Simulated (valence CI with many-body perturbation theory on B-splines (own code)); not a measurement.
# Ladder of approximations for Rf22+

Calculated by valence CI with perturbative core correlation (CI+MBPT): four valence electrons over a frozen Dirac-Fock core [Xe] 4f14 5d10, a basis of 8 s, 8 p, 9 d, 9 f, 6 g, 3 h, 2 i functions for each j, with the one-electron correlation potential Σ1 (screened to all orders), the two-electron term Σ2, the three-electron term Σ3, Breit, model QED; selected single and double excitations, second order for the rest (own B-spline code, finite nucleus).

No measured spectrum was set against this ion. As an estimate, terms of the open shell hold to a few per cent of their energy, and close levels can change places; configurations with another count of f electrons can be misplaced by thousands of cm⁻¹. Core correlation moves these levels by up to 15000 cm⁻¹, and in measured spectra 5 to 20 % of such shifts remained as error; rates that hang on mixing are uncertain with them. The start configuration was taken from a lighter ion of the sequence.

Each rung adds one term. CI alone is the Dirac-Coulomb CI over the frozen core; QED comes last and gives the full result, which names the levels. Energies are above (5f5/2^2 6s^2) J=4 on the same rung, in cm⁻¹.

Levels are named by their leading jj configuration (3d3/2^4 stands for four electrons in 3d with j = 3/2), which in mixed levels can hold well under half, so a name can repeat and another be missing. Letters in brackets count levels of one name in rising energy.

```csv
Level,CI alone,Σ1,Σ2,Σ3,Breit,QED,Full
(5f5/2^2 6s^2) J=2,12200,+77,-423,+32,+113,+7.8,12007
(5f5/2 5f7/2 6s^2) J=5,34513,+1103,+539,-53,-988,+152,35267
(5f5/2 5f7/2 6s^2) J=4,41121,+1112,+924,+9.5,-947,+154,42373
(5f5/2 5f7/2 6s^2) J=3,41767,+1123,+359,-12,-851,+153,42540
(5f5/2^2 6s^2) J=0,47231,+242,-1813,+151,+176,+17,46004
(5f5/2 5f7/2 6s^2) J=6,56916,+1448,-397,-48,-1372,+188,56736
(5f5/2 5f7/2 6s^2) J=2,60914,+1152,-854,+36,-798,+150,60599
(5f5/2 5f7/2 6s^2) J=1,70137,+1195,-1605,+124,-682,+151,69320
(5f7/2^2 6s^2) J=4,78944,+2240,+1441,-32,-1908,+306,80991
(5f7/2^2 6s^2) J=6,84065,+1942,-808,-70,-1820,+268,83578
(5f5/2^3 6s) J=4,104487,+2675,-11764,+244,-3890,-4092,87660
(5f5/2^3 6s) J=5,113724,+2765,-10880,+140,-4013,-4095,97640
(5f7/2^2 6s^2) J=2,100057,+2248,-188,+21,-1746,+303,100695
(5f5/2^3 6s) J=1,127954,+2763,-12130,+347,-3706,-4087,111142
(5f5/2^3 6s) J=2 [a],131655,+2783,-11616,+405,-3747,-4089,115391
(5f5/2^2 5f7/2 6s) J=6 [a],137863,+3784,-10488,+241,-4952,-3950,122497
(5f5/2^3 6s) J=2 [b],140911,+2871,-12762,+356,-3781,-4074,123520
(5f5/2^2 5f7/2 6s) J=5 [a],142957,+3563,-10499,+69,-4689,-3999,127403
(5f5/2^3 6s) J=3,145854,+3001,-12106,+292,-3931,-4063,129047
(5f5/2^2 5f7/2 6s) J=4 [a],151907,+3677,-10906,+94,-4701,-3968,136103
(5f5/2^2 5f7/2 6s) J=2 [a],152861,+3773,-11080,+581,-4607,-3949,137579
(5f5/2^2 5f7/2 6s) J=3 [a],154869,+3738,-11515,+223,-4666,-3954,138694
(5f5/2^2 5f7/2 6s) J=7 [a],154522,+4123,-10735,+241,-5340,-3911,138901
(5f5/2^2 5f7/2 6s) J=5 [b],156124,+3724,-10005,-31,-4824,-3986,141001
(5f7/2^2 6s^2) J=0,138438,+2266,+1548,+9.8,-1419,+279,141122
(5f5/2^2 5f7/2 6s) J=4 [b],163259,+3905,-10747,+129,-4879,-3941,147726
(5f5/2^2 5f7/2 6s) J=6 [b],164897,+3791,-11419,+65,-4996,-3975,148364
(5f5/2^2 5f7/2 6s) J=1 [a],163939,+3701,-11280,+547,-4498,-3975,148434
(5f5/2^2 5f7/2 6s) J=2 [b],165574,+3715,-11145,+356,-4575,-3979,149946
(5f5/2^2 5f7/2 6s) J=8,167211,+4238,-11231,+194,-5522,-3908,150982
(5f5/2^2 5f7/2 6s) J=4 [c],167543,+3881,-11521,+174,-4780,-3951,151345
```

The middle columns are the shifts that each term adds.

(1) How does the ionisation energy move along the ladder, and which term matters most?

Results:

(1) CI alone 501.83, + Σ1 504.56, + Σ2 506.68, + Σ3 506.58, + Breit 506.60, + QED 506.71 eV. The largest step is Σ1, 2.73 eV.

Timing: the run behind this took 7.4 min of wall time on one thread of Arm Neoverse V1. The host was shared, so the time is rough.
